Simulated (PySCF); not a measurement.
# Computed structure and properties of [Dy(C6H6)Cl2]+

System: [Dy(C6H6)Cl2]+ (singlet in the valence; each metal's 4f electrons, 9 of them, lie in its core potential, out of spins and levels); start: template (C2v). Method: PySCF 2.14.0, RKS r2SCAN, Dy lcecp-1-SVP with ECP55, C def2-SVP, H def2-SVP, Cl def2-SVP; non-relativistic Hamiltonian with scalar-relativistic core potentials where named; density fitting; no spin-orbit coupling.

Input of the relaxation:

```python
mol = gto.M(atom='''
Dy    -0.00000     0.00000    -0.14781
C      1.22110     0.70500     1.99789
C      0.00000     1.41000     1.99789
C     -1.22110     0.70500     1.99789
C     -1.22110    -0.70500     1.99789
C     -0.00000    -1.41000     1.99789
C      1.22110    -0.70500     1.99789
H      2.16510     1.25000     2.04789
H      0.00000     2.50000     2.04789
H     -2.16510     1.25000     2.04789
H     -2.16510    -1.25000     2.04789
H     -0.00000    -2.50000     2.04789
H      2.16510    -1.25000     2.04789
Cl     1.94700    -0.00000    -1.88741
Cl    -1.94700     0.00000    -1.88741''',
    basis={'Dy': 'lcecp-1-SVP', 'C': 'def2-SVP', 'H': 'def2-SVP', 'Cl': 'def2-SVP'},
    ecp={'Dy': 'lcecp-1-SVP'},
    charge=1, spin=0)
mf = dft.RKS(mol, xc='R2SCAN')
mf.grids.atom_grid = (50, 194)  # f atoms: unpruned, at least (60, 302)
mf = mf.density_fit()  # fitting sets: Dy AutoAux, C def2-universal-JKFIT, H def2-universal-JKFIT, Cl def2-universal-JKFIT
mf.conv_tol = 1e-08; mf.max_cycle = 55
mf.kernel(dm0)  # dm0: converged density of the start geometry
# quasi-Newton relaxation in Cartesian coordinates to a largest gradient under 0.00045 Eh/bohr, steps kept in the point group
```

Run from Python with OMP_NUM_THREADS=4; the lines above give its settings. Where DIIS fails, smearing, a level shift and second-order steps follow.
It took 85 s on 4 threads of Arm Neoverse V2, with other jobs on the host, from the converged density of the start.

Course of the relaxation:

```tsv
step	energy above end (eV)	largest force component within the symmetry (eV/Å)
0	1.2169	6.873
1	0.6889	5.038
2	0.2399	0.844
3	0.1212	0.680
4	0.0175	0.275
5	0.0043	0.122
6	0.0010	0.030
7	0.0000	0.015
8	0.0000	0.015
```

Relaxed geometry (C2v):

```xyz
15

Dy    0.0000    0.0000   -0.4813
C     1.2223    0.7035    2.0151
C     0.0000    1.4051    2.0069
C    -1.2223    0.7035    2.0151
C    -1.2223   -0.7035    2.0151
C     0.0000   -1.4051    2.0069
C     1.2223   -0.7035    2.0151
H     2.1705    1.2500    2.0187
H     0.0000    2.5005    2.0157
H    -2.1705    1.2500    2.0187
H    -2.1705   -1.2500    2.0187
H     0.0000   -2.5005    2.0157
H     2.1705   -1.2500    2.0187
Cl    2.1201    0.0000   -1.6734
Cl   -2.1201    0.0000   -1.6734
```

```tsv
contact	Å
Dy1–C3 (C6H6)	2.858
Dy1–Cl14 (Cl)	2.432
Dy1–Cl15 (Cl)	2.432
```

On the finer grid (75, 302):

| Quantity | Value |
| --- | --- |
| HOMO | -11.61 eV |
| LUMO | -7.89 eV |
| Dipole about the centre of mass | 8.33 D |
| Set of Mulliken populations of Dy1 outside the core potential | s 2.27, p 6.32, d 1.36, f 0.04 |
| D3(BJ) dispersion energy (not in the energies) | -0.154 eV |

| atom | Mulliken (e) | Löwdin (e) | spin (e) |
| --- | --- | --- | --- |
| Dy1 | 1.01 | 0.16 | 0.00 |
| C2 | -0.03 | 0.03 | 0.00 |
| C3 | -0.09 | 0.01 | 0.00 |
| C4 | -0.03 | 0.03 | 0.00 |
| C5 | -0.03 | 0.03 | 0.00 |
| C6 | -0.09 | 0.01 | 0.00 |
| C7 | -0.03 | 0.03 | 0.00 |
| H8 | 0.13 | 0.09 | 0.00 |
| H9 | 0.13 | 0.08 | 0.00 |
| H10 | 0.13 | 0.09 | 0.00 |
| H11 | 0.13 | 0.09 | 0.00 |
| H12 | 0.13 | 0.08 | 0.00 |
| H13 | 0.13 | 0.09 | 0.00 |
| Cl14 | -0.23 | 0.08 | 0.00 |
| Cl15 | -0.23 | 0.08 | 0.00 |

The 4f levels lie in the core potential and are missing. Their spin isn't counted.

No frequency check is given here. The steps kept the symmetry C2v of the start, so a lower state may lie off it.

Taking off one C6H6 (charge 0, singlet; the rest: singlet) in vacuum, both parts rigid, costs 2.33 eV; the small basis without counterpoise inflates it.

Rigid scan of C6H6 along the line from its metal, all other atoms held (where the atom bridges, its other bond changes as well):

distance to the ring centre (Å), energy (eV) and a bar:
```
     2.20      0.412 ########
     2.30      0.171 ###
     2.40      0.044 #
     2.50      0.000 
     2.60      0.019 
     2.70      0.082 ##
     2.90      0.283 #####
     3.20      0.657 #############
     3.60      1.122 ######################
     4.10      1.551 ##############################
```

Taking off one Cl (charge -1, singlet; the rest: singlet) in vacuum, both parts rigid, costs 13.06 eV; the small basis without counterpoise inflates it. Most of it is the attraction of opposite charges; other ways to part are cheaper, and one spin state was tried for the rest.

Rigid scan of Cl along the line from its metal, all other atoms held (where the atom bridges, its other bond changes as well):

(distance to Cl14 (Å), energy (eV)): (2.13, 0.965), (2.23, 0.381), (2.33, 0.088), (2.43, 0.000), (2.53, 0.055), (2.63, 0.209), (2.83, 0.688), (3.13, 1.575), (3.53, 2.722)

One start shape was tried, so this needn't be the lowest isomer.

An lcecp potential fixes the number of 4f electrons, so in runs with it no electron can move into or out of that shell.
